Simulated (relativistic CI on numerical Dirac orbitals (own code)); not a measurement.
## Level scheme of Th49+

These numbers are calculated, not measured: Dirac-Coulomb-Breit CI, separate exchange-only KLI orbitals for each configuration, QED by a radiative potential, unscaled Slater integrals (own radial code, finite nucleus).

Configurations in the expansion (outside the closed core [Ar] 3d10): 4s2 4p6 4d5, 4s2 4p6 4d4 4f, 4s2 4p5 4d6, 4s 4p6 4d5 4f, 4p6 4d7, 4p5 4d8, 4s2 4p6 4d3 5s2, 4s2 4p6 4d2 4f 5s2, 4s 4p6 4d3 4f 5s2. Double excitations out of closed p, d and f shells are left out; levels of such configurations are missing from the list, as are those of other unlisted configurations, and high levels can miss mixing partners.

The lowest level is 4s2 4p6 4d5 2D_5/2, with 26 % of that term; Hund's rules for 4s2 4p6 4d5 give 6S with J = 5/2, of which the calculation keeps J, while another term leads.

| No. | Configuration | Term | J | E (cm⁻¹) | % | Lifetime (s) | jj configuration (%) |
| --- | --- | --- | --- | --- | --- | --- | --- |
| 1 | 4s2 4p6 4d5 | 2D | 5/2 | 0 | 26 |  | 4d5/2 (98) |
| 2 | 4s2 4p6 4d5 | 6S | 5/2 | 350287 | 33 | 7.45e-07 | 4d3/2^3 4d5/2^2 (97) |
| 3 | 4s2 4p6 4d5 | 4G | 7/2 | 402627 | 31 | 1.60e-06 | 4d3/2^3 4d5/2^2 (100) |
| 4 | 4s2 4p6 4d5 | 4D | 3/2 | 410030 | 38 | 7.42e-07 | 4d3/2^3 4d5/2^2 (99) |
| 5 | 4s2 4p6 4d5 | 2H | 11/2 | 412007 | 46 |  | 4d3/2^3 4d5/2^2 (100) |
| 6 | 4s2 4p6 4d5 | 2G | 9/2 | 434644 | 34 | 1.04e-03 | 4d3/2^3 4d5/2^2 (99) |
| 7 | 4s2 4p6 4d5 | 2D | 5/2 | 451609 | 37 | 4.00e-05 | 4d3/2^3 4d5/2^2 (98) |
| 8 | 4s2 4p6 4d5 | 4P | 1/2 | 469157 | 37 | 1.68e-04 | 4d3/2^3 4d5/2^2 (96) |
| 9 | 4s2 4p6 4d5 | 2F | 7/2 | 470054 | 40 | 3.35e-05 | 4d3/2^3 4d5/2^2 (99) |
| 10 | 4s2 4p6 4d5 | 2D | 3/2 | 547471 | 65 | 1.00e-05 | 4d3/2^3 4d5/2^2 (96) |
| 11 | 4s2 4p6 4d5 | 6S | 5/2 | 747405 | 37 | 3.73e-07 | 4d3/2^2 4d5/2^3 (96) |
| 12 | 4s2 4p6 4d5 | 4D | 7/2 | 788619 | 52 | 6.53e-07 | 4d3/2^2 4d5/2^3 (100) |
| 13 | 4s2 4p6 4d5 | 4G | 11/2 | 793385 | 51 | 9.75e-07 | 4d3/2^2 4d5/2^3 (100) |
| 14 | 4s2 4p6 4d5 | 4G | 9/2 | 801242 | 64 | 9.76e-07 | 4d3/2^2 4d5/2^3 (99) |
| 15 | 4s2 4p6 4d5 | 2I | 13/2 | 819393 | 100 | 4.92e-06 | 4d3/2^2 4d5/2^3 (100) |
| 16 | 4s2 4p6 4d5 | 4D | 1/2 | 819397 | 79 | 5.24e-07 | 4d3/2^2 4d5/2^3 (99) |
| 17 | 4s2 4p6 4d5 | 4P | 3/2 | 826641 | 54 | 3.93e-07 | 4d3/2^2 4d5/2^3 (99) |
| 18 | 4s2 4p6 4d5 | 2F | 5/2 | 832007 | 42 | 6.99e-07 | 4d3/2^2 4d5/2^3 (99) |
| 19 | 4s2 4p6 4d5 | 2H | 9/2 | 856843 | 52 | 6.13e-07 | 4d3/2^2 4d5/2^3 (100) |
| 20 | 4s2 4p6 4d5 | 2G | 7/2 | 868680 | 61 | 1.96e-06 | 4d3/2^2 4d5/2^3 (100) |
| 21 | 4s2 4p6 4d5 | 4F | 5/2 | 873477 | 65 | 5.68e-07 | 4d3/2^2 4d5/2^3 (99) |
| 22 | 4s2 4p6 4d5 | 2D | 3/2 | 877728 | 83 | 1.45e-06 | 4d3/2^2 4d5/2^3 (95) |
| 23 | 4s2 4p6 4d5 | 4P | 1/2 | 903600 | 48 | 7.86e-07 | 4d3/2^2 4d5/2^3 (92) |
| 24 | 4s2 4p6 4d5 | 2G | 7/2 | 905924 | 48 | 1.14e-06 | 4d3/2^2 4d5/2^3 (98) |
| 25 | 4s2 4p6 4d5 | 2G | 9/2 | 943611 | 81 | 2.07e-06 | 4d3/2^2 4d5/2^3 (99) |
| 26 | 4s2 4p6 4d5 | 2P | 3/2 | 1006914 | 74 | 1.98e-06 | 4d3/2^2 4d5/2^3 (99) |
| 27 | 4s2 4p6 4d5 | 2D | 5/2 | 1025929 | 81 | 1.23e-06 | 4d3/2^2 4d5/2^3 (97) |
| 28 | 4s2 4p6 4d5 | 4P | 5/2 | 1193044 | 34 | 2.51e-07 | 4d3/2 4d5/2^4 (98) |
| 29 | 4s2 4p6 4d5 | 2F | 7/2 | 1235489 | 28 | 3.65e-07 | 4d3/2 4d5/2^4 (100) |
| 30 | 4s2 4p6 4d5 | 2H | 11/2 | 1245240 | 54 | 4.71e-07 | 4d3/2 4d5/2^4 (100) |
| 31 | 4s2 4p6 4d5 | 4D | 3/2 | 1246527 | 32 | 2.94e-07 | 4d3/2 4d5/2^4 (99) |
| 32 | 4s2 4p6 4d5 | 2G | 9/2 | 1273846 | 50 | 5.13e-07 | 4d3/2 4d5/2^4 (99) |
| 33 | 4s2 4p6 4d5 | 2D | 5/2 | 1294864 | 58 | 4.67e-07 | 4d3/2 4d5/2^4 (97) |
| 34 | 4s2 4p6 4d5 | 2G | 7/2 | 1308024 | 49 | 5.08e-07 | 4d3/2 4d5/2^4 (99) |
| 35 | 4s2 4p6 4d5 | 2P | 1/2 | 1336631 | 43 | 4.98e-07 | 4d3/2 4d5/2^4 (96) |
| 36 | 4s2 4p6 4d5 | 2D | 3/2 | 1408364 | 74 | 4.03e-07 | 4d3/2 4d5/2^4 (97) |
| 37 | 4s2 4p6 4d5 | 2D | 5/2 | 1675088 | 36 | 2.20e-07 | 4d5/2^5 (98) |
| 38 | 4d4(3P) 4f | 4G° | 5/2 | 2103734 | 28 | 1.10e-09 | 4d3/2^4 4f5/2 (94) |
| 39 | 4p5 4d6(3F) | 4G° | 11/2 | 2160595 | 42 | 7.04e-11 | 4p3/2^3 4d5/2^2 (95) |
| 40 | 4p5 4d6(3P) | 4D° | 7/2 | 2178168 | 27 | 4.39e-11 | 4p3/2^3 4d5/2^2 (73) |
| 41 | 4p5 4d6(1D) | 2D° | 5/2 | 2195287 | 31 | 6.41e-11 | 4p3/2^3 4d5/2^2 (95) |
| 42 | 4p5 4d6(3F) | 4F° | 9/2 | 2213351 | 39 | 6.54e-11 | 4p3/2^3 4d5/2^2 (96) |
| 43 | 4p5 4d6(1D) | 2P° | 1/2 | 2256114 | 40 | 6.78e-11 | 4p3/2^3 4d5/2^2 (95) |
| 44 | 4p5 4d6(3P) | 4D° | 7/2 | 2288318 | 28 | 5.95e-11 | 4p3/2^3 4d5/2^2 (64) |
| 45 | 4p5 4d6(3F) | 2D° | 5/2 | 2317156 | 16 | 2.82e-12 | 4p3/2^3 4d5/2^2 (59) |
| 46 | 4p5 4d6(1S) | 2P° | 3/2 | 2326173 | 18 | 3.02e-12 | 4p3/2^3 4d5/2^2 (70) |
| 47 | 4p5 4d6(3F) | 2F° | 7/2 | 2326182 | 12 | 3.28e-12 | 4p3/2^3 4d5/2^2 (41) |
| 48 | 4p5 4d6(1S) | 2P° | 3/2 | 2346811 | 36 | 3.56e-11 | 4p3/2^3 4d5/2^2 (91) |
| 49 | 4d4(5D) 4f | 6H° | 5/2 | 2463122 | 24 | 5.07e-11 | 4d3/2^3 4d5/2 4f5/2 (92) |
| 50 | 4d4(5D) 4f | 6H° | 7/2 | 2477087 | 27 | 2.73e-10 | 4d3/2^3 4d5/2 4f5/2 (93) |
| 51 | 4d4(3P) 4f | 4F° | 3/2 | 2480554 | 36 | 3.47e-10 | 4d3/2^3 4d5/2 4f5/2 (96) |
| 52 | 4d4(1G) 4f | 2I° | 11/2 | 2488725 | 26 | 1.13e-09 | 4d3/2^3 4d5/2 4f5/2 (96) |
| 53 | 4d4(3F) 4f | 4I° | 9/2 | 2501842 | 24 | 7.85e-10 | 4d3/2^3 4d5/2 4f5/2 (93) |
| 54 | 4d4(1D) 4f | 2G° | 7/2 | 2524110 | 20 | 1.62e-10 | 4d3/2^3 4d5/2 4f5/2 (94) |
| 55 | 4d4(1D) 4f | 2F° | 5/2 | 2527773 | 26 | 4.89e-10 | 4d3/2^3 4d5/2 4f5/2 (95) |
| 56 | 4d4(3F) 4f | 2G° | 9/2 | 2528568 | 23 | 5.34e-10 | 4d3/2^3 4d5/2 4f5/2 (84) |
| 57 | 4d4(1G) 4f | 2K° | 13/2 | 2532750 | 25 | 1.82e-09 | 4d3/2^3 4d5/2 4f5/2 (93) |
| 58 | 4p5 4d6(5D) | 6F° | 9/2 | 2536276 | 40 | 6.55e-11 | 4p3/2^3 4d3/2^3 4d5/2^3 (83) |
| 59 | 4d4(1D) 4f | 2D° | 3/2 | 2541041 | 20 | 1.41e-10 | 4d3/2^3 4d5/2 4f5/2 (90) |
| 60 | 4p5 4d6(5D) | 6F° | 11/2 | 2541811 | 43 | 6.64e-11 | 4p3/2^3 4d3/2^3 4d5/2^3 (92) |
| 61 | 4p5 4d6(5D) | 6D° | 7/2 | 2548435 | 15 | 4.52e-11 | 4p3/2^3 4d3/2^3 4d5/2^3 (76) |
| 62 | 4d4(3D) 4f | 4P° | 1/2 | 2555139 | 27 | 5.74e-10 | 4d3/2^3 4d5/2 4f5/2 (92) |
| 63 | 4p5 4d6(5D) | 4F° | 5/2 | 2559262 | 15 | 4.33e-11 | 4p3/2^3 4d3/2^3 4d5/2^3 (69) |
| 64 | 4p5 4d6(3G) | 4H° | 13/2 | 2561360 | 63 | 6.88e-11 | 4p3/2^3 4d3/2^3 4d5/2^3 (93) |
| 65 | 4p5 4d6(3F) | 2D° | 3/2 | 2571288 | 18 | 3.28e-11 | 4p3/2^3 4d3/2^3 4d5/2^3 (83) |
| 66 | 4d4(3G) 4f | 4H° | 7/2 | 2571678 | 25 | 1.14e-10 | 4d3/2^3 4d5/2 4f5/2 (86) |
| 67 | 4p5 4d6(5D) | 6D° | 9/2 | 2572929 | 17 | 6.38e-11 | 4p3/2^3 4d3/2^3 4d5/2^3 (69) |
| 68 | 4p5 4d6(5D) | 4P° | 5/2 | 2579233 | 22 | 3.11e-11 | 4p3/2^3 4d3/2^3 4d5/2^3 (63) |
| 69 | 4d4(1D) 4f | 2H° | 9/2 | 2589719 | 16 | 4.13e-11 | 4d3/2^3 4d5/2 4f5/2 (74) |
| 70 | 4p5 4d6(3G) | 2F° | 7/2 | 2590512 | 31 | 5.05e-11 | 4p3/2^3 4d3/2^3 4d5/2^3 (89) |

Energies count from the lowest computed level; ° marks odd parity; lifetimes are radiative, by E1, M1, E2, M2, E3 decay to levels of this space only; some are left blank where a channel outside the calculation adds to the decay or the decay crosses a small, uncertain gap. Percentages are summed over parent terms; the parents shown are those of the largest component, closed shells are left out there. Filled j subshells are mostly left out of the jj labels.

The mean weight of the leading LS term, summed over parents, in these 70 levels is 40 %, and that of the leading jj configuration (from the same eigenvectors) 91 %, so jj coupling describes them better and the LS labels are nominal.

At this charge energies of transitions that change n are usually good to better than 1 %, and those within a shell (Δn = 0) to a few per cent.

LS names give the leading component of a level, which can be under half, so a name can repeat, a term be missing and a line seem to break the LS rules.

The calculation behind this took 1 s (wall time) on one thread of Arm Neoverse V2. The host was shared with other jobs.
